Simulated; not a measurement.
All-electron atom: He+ in 1s1 (the NIST ground configuration).

Calculated with a radial shooting solver on a logarithmic mesh with Libxc functionals: scalar-relativistic Kohn-Sham, LDA (Slater exchange, Perdew-Zunger correlation), spin-unpolarised, spherical densities, point nucleus; without spin polarisation the odd electron is poorly described.

Energy parts (hartree):
total: -1.86111
kinetic: 1.82815
electron-nucleus: -3.82333
Hartree: 0.59215
exchange-correlation: -0.45808

Orbitals (lengths in bohr, moments of r in powers of bohr; <r^-3> diverges for s and p1/2):
\begin{tabular}{lrrrrr}
orbital & occ. & eigenvalue (hartree) & <r^-3> & <r^2> & <r^4> \\ \hline
1s & 1 & -1.41062 & - & 0.8523 & 1.881 \\
2s & 0 & -0.20824 & - & 17.00 & 508.4 \\
2p & 0 & -0.17973 & 0.1581 & 14.60 & 437.1 \\
\end{tabular}

The highest occupied level is 1s at -38.385 eV. For comparison, the ionisation energy in NIST's Atomic Spectra Database is 54.418 eV (theoretical). In exact Kohn-Sham theory the highest level is minus the ionisation energy, but local and semilocal functionals leave it too shallow, through self-interaction and a potential that decays too fast; potentials with the right tail come closer. Summed over all electrons, <r^2> = 0.8523 bohr^2, which gives a Langevin (diamagnetic) susceptibility term of -0.675 x 10^-6 cm^3/mol.

The run behind this needed 0.03 s of wall time on one thread of AMD EPYC 7R43. The host was shared with other jobs, which can slow a run.
